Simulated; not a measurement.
A structure relaxed at PBE-D4/def2-SVP, charge 0, singlet:

```xyz
25

Cu    0.647   -0.510   -0.520
N    -0.722   -1.123    0.814
C    -1.479   -2.230    1.324
C    -0.840    0.129    1.274
C    -1.779    0.503    2.394
N    -0.029    0.983    0.637
C     0.058    2.388    0.924
H    -1.353   -2.392    2.423
H    -1.152   -3.164    0.825
H    -2.580   -2.141    1.143
H    -1.458    0.021    3.342
H    -2.804    0.135    2.182
H    -1.823    1.595    2.559
H     0.840    2.845    0.283
H     0.343    2.617    1.980
H    -0.887    2.950    0.717
C     1.580   -1.607   -1.895
C     1.980   -0.259   -1.984
C     1.468    0.705   -3.026
H     0.840   -2.022   -2.601
H     2.208   -2.350   -1.374
H     2.927    0.035   -1.491
H     1.342    1.727   -2.613
H     2.182    0.784   -3.876
H     0.491    0.383   -3.442
```

Q: Give its formula, name or SMILES.

A: Cu(amdMe)(C3H6) (C₇H₁₅CuN₂).

Q: Summarise the bond lengths by kind (pairs closer than 1.2 times the sum of covalent radii, bridged metal pairs left out).

A: 4 × C–N 1.34 to 1.44 Å; 3 × C–C 1.41 to 1.51 Å; 2 × Cu–N 2.01 Å; 2 × C–Cu 1.99 to 2.00 Å; 15 × C–H 1.10 to 1.12 Å. The metal has 4 neighbours: N 2.01 Å, N 2.01 Å, C 1.99 Å, C 2.00 Å.

The restricted singlet is unstable towards broken spin symmetry in Hartree–Fock (as tested in another run); at PBE-D4/def2-SVP this wasn't settled.

Timing: the PBE-D4/def2-SVP relaxation behind this (25 atoms in its input) took 8.5 s of wall time on one NVIDIA H100 GPU, with 2 threads of AMD EPYC 7R13. Launch command: `dft run in.yaml --threads 2 --pin off --events-out ev --progress --plain --max-ram 22528MiB --backend cuda --devices 0, --max-vram 18GiB`. The host and GPU were shared, so the time is rough. The program was a development build.
